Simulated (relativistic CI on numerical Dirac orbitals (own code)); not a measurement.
**One change at a time: Bh LXXXV**

Base calculation: Dirac-Coulomb-Breit CI, KLI orbitals optimised for each configuration, a model potential for QED, unscaled Slater integrals.

CI space (outside the closed core [Ne]): 3s2 3p6 3d5, 3s2 3p5 3d6, 3s2 3p4 3d7, 3s 3p6 3d6, 3p6 3d7, 3s 3p5 3d7, 3s2 3p6 3d4 4s, 3s2 3p6 3d4 4p, 3s2 3p4 3d6 4s, 3s2 3p5 3d5 4s, 3s2 3p6 3d4 4f, 3s2 3p6 3d3 4s2, 3s2 3p6 3d4 5s, 3p6 3d6 4s, 3p6 3d5 4s2. Levels of other configurations are missing.

Variants: (1) P86 correlation estimate; (2) configuration mixing switched off; (3) one mean potential for all configurations. Shifts of the energy above 3s2 3p6 3d5 2D_5/2, in eV, for the lowest level and the first level of each name with at least 55 % of one term (blank where a level changes its place among those of its configuration and J or its character, or is not in the variant):

```tsv
Level	Base	Δ(1)	Δ(2)	Δ(3)
3s2 3p6 3d5 2D_5/2	0.00	0.00	0.00	0.00
3s2 3p6 3d5 2D_3/2	458.23	0.00	+0.73	0.00
3s2 3p6 3d5 4G_9/2	794.60	0.00	-1.95	+0.10
3s2 3p6 3d5 2I_13/2	795.50	0.00	-2.64	+0.10
3s2 3p6 3d5 4D_1/2	807.57	0.00	-1.02	+0.08
3s2 3p6 3d5 4F_5/2	825.82	0.00	-0.55	+0.07
3s2 3p6 3d5 2P_3/2	876.40	0.00	+0.28	+0.03
3s2 3p5 3d6 4H°_13/2	1300.02	+0.43	-3.22	-0.60
3s2 3p5 3d6 4I°_15/2	1310.52	+0.43	-3.42	-0.60
```

At this charge energies of transitions that change n are usually good to better than 1 %, and those within a shell (Δn = 0) to a few per cent.

Ionisation energy from the two ground configurations alone: base 11978.6 eV. The NIST ASD value (theoretical) is 11980 eV.

LS names give the leading component of a level, which can be under half, so a name can repeat, a term be missing and a line seem to break the LS rules.

Time and hardware: 4 timed runs behind this needed 1.3 to 1.6 s of wall time each, on one thread (processor not recorded).
